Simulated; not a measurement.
The numbers below are computed, except where a source is named.
Isoelectronic series with 15 electrons, all held in the configuration [Ne] 3s2 3p3, which need not be the ground one along the series. Level of theory: Dirac Kohn-Sham, PBE, spin-unpolarised, spherical densities, finite nucleus; open shells are shared between the two j in proportion to 2j + 1; Fermi nuclear charge, rms radius of each element as measured or else 0.836 A^(1/3) + 0.57 fm (a radial shooting solver on a logarithmic mesh with Libxc functionals). Total energies (hartree) and mean radii <r> (bohr):

| ion | E (hartree) | 3p3/2 | 3p1/2 | 3s1/2 | 2p3/2 |
|---|---|---|---|---|---|
| Tb50+ | -9216.0999 | 0.2160 | 0.2060 | 0.2183 | 0.08156 |
| Ta58+ | -11928.1825 | 0.1882 | 0.1769 | 0.1882 | 0.07163 |
| Tl66+ | -15081.8163 | 0.1664 | 0.1536 | 0.1642 | 0.06374 |
| Ac74+ | -18734.2231 | 0.1488 | 0.1345 | 0.1443 | 0.05731 |
| Bk82+ | -22965.7906 | 0.1343 | 0.1182 | 0.1274 | 0.05195 |
| Db90+ | -27892.0192 | 0.1220 | 0.1040 | 0.1127 | 0.04742 |

Run times: 6 timed runs behind this took 0.04 s of wall time each, on one thread (processor not recorded).
